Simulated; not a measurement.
Harmonic frequencies (cm⁻¹) at PBE0-D4/def2-TZVP from the program: 116, 149, 207, 334, 476, 586, 617, 764, 889, 910, 940, 948, 997, 1130, 1150, 1363, 1424, 1458, 1487, 1716, 2219, 2224, 2237, 2984, 3056, 3086, 3110.

Problem. Which molecule is it?
A. `C1NC[SiH2]1`
B. `CC1N[SiH2]1`
C. `C/N=C\[SiH3]`
D. `C/C=N\[SiH3]`

Solution. C.

Wall times of runs on species here: PBE0-D4/def2-TZVP vibrational analysis (4 runs), 2.7 to 3.3 min each. They ran on 2 threads of Arm Neoverse V1 or Intel Xeon at 2.8 GHz. Shared hosts; development build.
